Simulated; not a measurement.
Reactions of C₃H₉NS, SMILES `CSC(C)N`.

Computed with an electronic-structure code on PBE0-D4/def2-TZVP structures; ΔE is electronic, products minus reactants. CBS: MP2 limit from def2 TZ/QZ plus the TZ coupled-cluster correction, frozen cores. This one scheme is used for every species. Triplets are unrestricted, without spin–orbit coupling. One conformer a species, not always the lowest.

Problem. Order these by ΔE at CCSD(T)/CBS, lowest first. (Estimate.)
A. `CSC(C)N` → `CCNCS`
B. `CSC(C)N` + `BC` → `BCC(C)N` + CH₃SH
C. `CSC(C)N` + NH₃ → `CC(N)N` + CH₃SH
D. `CSC(C)N` → `[CH2]` (triplet) + `CSCN`

Solution. B (+13.0 kJ/mol), C (+28.0 kJ/mol), A (+37.7 kJ/mol), D (+448.1 kJ/mol).

Largest T1 diagnostic: 0.011, for `[CH2]` (triplet).

Wall times of runs on species here: PBE0-D4/def2-TZVP relaxation (9 runs), 2.4 to 37 s each. They ran on 2 to 4 threads of various AMD EPYC, Arm Neoverse and Intel Xeon processors (where recorded). Some shared hosts; development build.
